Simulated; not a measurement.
The numbers below are computed, except where a source is named.
Species: Bi. Configuration: [Hg] 6p3.

Level of theory: scalar-relativistic Kohn-Sham, r2SCAN, spin-polarised, spherical densities, finite nucleus; open shells are filled with parallel spins first (spin-orbit coupling, left out, can overturn this in heavy ions); meta-GGA in the generalised Kohn-Sham scheme; Fermi nuclear charge, rms radius 5.5211 fm (a radial shooting solver on a logarithmic mesh with Libxc functionals).

Energy parts (hartree):
| part | energy |
|---|---|
| total | -21526.8748 |
| kinetic | 24400.2242 |
| electron-nucleus | -53795.7453 |
| Hartree | 8263.8544 |
| exchange-correlation | -395.2082 |

Orbitals (lengths in bohr, moments of r in powers of bohr):
orbital,occ.,eigenvalue (hartree),<r^2>
1s up,1,-3334.170,0.0003464
1s down,1,-3334.168,0.0003464
2s down,1,-600.2027,0.005244
2s up,1,-600.2027,0.005244
2p up,3,-513.4744,0.004487
2p down,3,-513.4734,0.004487
3s up,1,-145.3239,0.03365
3s down,1,-145.3233,0.03365
3p up,3,-120.4404,0.03498
3p down,3,-120.4396,0.03498
3d up,5,-95.35779,0.02904
3d down,5,-95.35698,0.02904
4s up,1,-33.61510,0.1603
4s down,1,-33.61341,0.1603
4p up,3,-25.42772,0.1837
4p down,3,-25.42600,0.1837
4d up,5,-16.01015,0.2057
4d down,5,-16.00816,0.2057
5s up,1,-5.89766,0.7781
5s down,1,-5.89219,0.7791
4f up,7,-5.66029,0.2323
4f down,7,-5.65792,0.2322
5p up,3,-3.60086,1.016
5p down,3,-3.59790,1.016
5d up,5,-1.01650,1.790
5d down,5,-1.00703,1.738
6s up,1,-0.57464,5.554
6s down,1,-0.49244,5.180
6p up,3,-0.20357,10.23
6p down,0,-0.09383,9.628

The highest occupied level is 6p up at -5.539 eV. The spin density at the nucleus is -33.35 e/bohr^3 (1s -1.32, 2s 0.60, 3s 0.77, 4s 0.64, 5s 3.74, 6s -37.78). The density falls to 0.001 e/bohr^3 at r = 4.73 bohr. The electron density at the nucleus is 3.212e+06 e/bohr^3 (large components only). For comparison, the ionisation energy in NIST's Atomic Spectra Database is 7.286 eV (measured). In exact Kohn-Sham theory the highest level is minus the ionisation energy, but local and semilocal functionals leave it too shallow, through self-interaction and a potential that decays too fast; potentials with the right tail come closer.

Timing: the calculation behind this took 0.26 s on one thread (processor not recorded).
